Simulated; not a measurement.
One change: `C#C[O][AlH][CH3]` becomes `C#C[O][GeH2][SiH3]`.

PBE0-D4/def2-TZVP geometries, multiplicity 1. Each molecule was computed in one conformer, which needn't be the lowest.

Scalar relativity is left out up to krypton.

```
                                        property  `C#C[O][AlH][CH3]`
size of the dipole moment (B3LYP/def2-TZVPP) / D                2.41
             HOMO energy (B3LYP/def2-TZVPP) / eV               -6.72
           LUMO energy (ωB97M-V/def2-TZVPP) / eV                0.43
           HOMO energy (ωB97M-V/def2-TZVPP) / eV               -9.22
               HOMO energy (PBE/def2-TZVPP) / eV               -5.73
           HOMO–LUMO gap (B3LYP/def2-TZVPP) / eV                5.34
```

Give the same properties after the change, and the shifts. (Best estimate.)

The program gave:
| property | `C#C[O][GeH2][SiH3]` | shift |
| --- | --- | --- |
| size of the dipole moment (B3LYP/def2-TZVPP) / D | 2.62 | 0.21 |
| HOMO energy (B3LYP/def2-TZVPP) / eV | -6.63 | 0.09 |
| LUMO energy (ωB97M-V/def2-TZVPP) / eV | 1.03 | 0.60 |
| HOMO energy (ωB97M-V/def2-TZVPP) / eV | -9.12 | 0.10 |
| HOMO energy (PBE/def2-TZVPP) / eV | -5.60 | 0.13 |
| HOMO–LUMO gap (B3LYP/def2-TZVPP) / eV | 5.59 | 0.25 |

With PBE0 the HOMO rises by 0.08 eV and the LUMO rises by 0.31 eV, so the gap widens by about 0.23 eV. PBE moves the HOMO by 0.13 eV and ωB97M-V by 0.10 eV. Dipoles are sizes alone; their direction can turn.

B3LYP here is the variant with VWN-RPA as its local correlation; programs differ in this.

Positive LUMOs are unbound, so they and the gaps depend on the basis.

Wall-clock times of runs on species here (10 to 11 atoms): PBE0-D4/def2-TZVPP single point (2 runs), 4.3 to 4.6 s each; B97M-V/def2-TZVPP single point (2 runs), 12 to 14 s each; wB97M-V/def2-TZVPP single point (2 runs), 16 to 17 s each; PBE0-D4/def2-TZVP relaxation (2 runs), 33 to 43 s each; PBE0-D4/def2-TZVP vibrational analysis (2 runs), 3.7 to 4 min each. They ran on 2 to 4 threads of Arm Neoverse V1 (where recorded). Some hosts were shared, and the program was a development build.
